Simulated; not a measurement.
The mendelevium ion Md+, 100 electrons, occupied as [Rn] 5f13 7s1 (the NIST ground configuration).

All-electron calculation, Dirac Kohn-Sham, PBE, spin-unpolarised, spherical densities, point nucleus; open shells fill j = l - 1/2 first. Program: a radial shooting solver on a logarithmic mesh with Libxc functionals.

Energy parts (eV):
| part | energy |
|---|---|
| total | -975740.97 |
| kinetic | 1275835.15 |
| electron-nucleus | -2594202.78 |
| Hartree | 358209.84 |
| exchange-correlation | -15583.18 |

Orbitals (lengths in bohr, moments of r in powers of bohr; <r^-3> diverges for s and p1/2):
1s1/2: occ. 2; eigenvalue (eV) -146248.8; <r^2> 0.0001977; small-component weight 1.60e-01
2s1/2: occ. 2; eigenvalue (eV) -28336.07; <r^2> 0.002867; small-component weight 3.84e-02
2p1/2: occ. 2; eigenvalue (eV) -27382.40; <r^2> 0.001932; small-component weight 3.86e-02
2p3/2: occ. 4; eigenvalue (eV) -21212.21; <r^2> 0.003089; <r^-3> 49870; small-component weight 3.11e-02
3s1/2: occ. 2; eigenvalue (eV) -7359.699; <r^2> 0.01867; small-component weight 1.34e-02
3p1/2: occ. 2; eigenvalue (eV) -6930.308; <r^2> 0.01662; small-component weight 1.33e-02
3p3/2: occ. 4; eigenvalue (eV) -5473.790; <r^2> 0.02264; <r^-3> 12900; small-component weight 1.11e-02
3d3/2: occ. 4; eigenvalue (eV) -4828.116; <r^2> 0.01678; <r^-3> 2317; small-component weight 1.10e-02
3d5/2: occ. 6; eigenvalue (eV) -4551.174; <r^2> 0.01835; <r^-3> 1678; small-component weight 1.05e-02
4s1/2: occ. 2; eigenvalue (eV) -1975.342; <r^2> 0.08501; small-component weight 5.02e-03
4p1/2: occ. 2; eigenvalue (eV) -1777.494; <r^2> 0.08390; small-component weight 4.91e-03
4p3/2: occ. 4; eigenvalue (eV) -1380.319; <r^2> 0.1094; <r^-3> 3584; small-component weight 4.07e-03
4d3/2: occ. 4; eigenvalue (eV) -1076.730; <r^2> 0.1063; <r^-3> 616.6; small-component weight 3.85e-03
4d5/2: occ. 6; eigenvalue (eV) -1006.811; <r^2> 0.1139; <r^-3> 432.9; small-component weight 3.66e-03
4f5/2: occ. 6; eigenvalue (eV) -606.7455; <r^2> 0.1025; <r^-3> 112.8; small-component weight 3.31e-03
4f7/2: occ. 8; eigenvalue (eV) -587.2079; <r^2> 0.1060; <r^-3> 104.2; small-component weight 3.23e-03
5s1/2: occ. 2; eigenvalue (eV) -459.4418; <r^2> 0.3459; small-component weight 1.76e-03
5p1/2: occ. 2; eigenvalue (eV) -377.7212; <r^2> 0.3684; small-component weight 1.65e-03
5p3/2: occ. 4; eigenvalue (eV) -274.0548; <r^2> 0.4815; <r^-3> 928.5; small-component weight 1.32e-03
5d3/2: occ. 4; eigenvalue (eV) -156.7013; <r^2> 0.5798; <r^-3> 137.4; small-component weight 1.10e-03
5d5/2: occ. 6; eigenvalue (eV) -141.4748; <r^2> 0.6263; <r^-3> 94.37; small-component weight 1.03e-03
6s1/2: occ. 2; eigenvalue (eV) -68.5283; <r^2> 1.695; small-component weight 4.21e-04
6p1/2: occ. 2; eigenvalue (eV) -44.3653; <r^2> 2.132; small-component weight 3.33e-04
6p3/2: occ. 4; eigenvalue (eV) -28.8001; <r^2> 3.151; <r^-3> 126.2; small-component weight 2.22e-04
5f5/2: occ. 6; eigenvalue (eV) -13.2770; <r^2> 1.413; <r^-3> 13.10; small-component weight 5.51e-04
5f7/2: occ. 7; eigenvalue (eV) -11.1377; <r^2> 1.555; <r^-3> 11.57; small-component weight 5.18e-04
7s1/2: occ. 1; eigenvalue (eV) -9.6953; <r^2> 13.42; small-component weight 4.80e-05

The highest occupied level is 7s1/2 at -9.695 eV. For comparison, the ionisation energy in NIST's Atomic Spectra Database is 12.4 eV (semi-empirical). In exact Kohn-Sham theory the highest level is minus the ionisation energy, but local and semilocal functionals leave it too shallow, through self-interaction and a potential that decays too fast; potentials with the right tail come closer. Summed over all electrons, <r^2> = 66.18 bohr^2, which gives a Langevin (diamagnetic) susceptibility term of -52.4 x 10^-6 cm^3/mol.

Beside tabulated values, note that spin-unpolarised runs miss the spin-polarisation part of the exchange energy of open shells.

The calculation behind this took 0.22 s of wall time on one thread (processor not recorded).
